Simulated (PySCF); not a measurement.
C2H4FNOSi, SMILES O=C=N[SiH2]CF.

Coordinates come from a B3LYP-D3(BJ)/def2-SVP optimisation. The structure was generated by enumeration, and PubChem lists no compound with its InChIKey, so it may never have been made. Other conformers were not sampled.

Two levels are set side by side: PBE/def2-TZVP (PySCF) and r2SCAN/def2-TZVP (PySCF). Same geometry, gas phase. Differences are taken from unrounded values.

| quantity | r2SCAN |
|---|---|
| orbital gap (eV) | 7.05 |
| highest occupied level (eV) | -7.38 |
| lowest empty level (eV) | -0.33 |
| dipole moment (D) | 2.93 |
| mean polarisability (bohr³) | 58.9 |

**Question.** What does PBE give, and how far is it from r2SCAN? (An estimate is asked for; the answer gives what the named calculation found.)

**Answer.** 
```
quantity                       PBE  PBE minus r2SCAN
---------------------------  -----  ----------------
orbital gap (eV)              6.34             -0.70
highest occupied level (eV)  -7.07              0.31
lowest empty level (eV)      -0.72             -0.39
dipole moment (D)             2.86             -0.07
mean polarisability (bohr³)   61.0               2.1
```

Rough cost on one machine, each run with all the roots and properties that it gave: r2SCAN against PBE about 4 times.
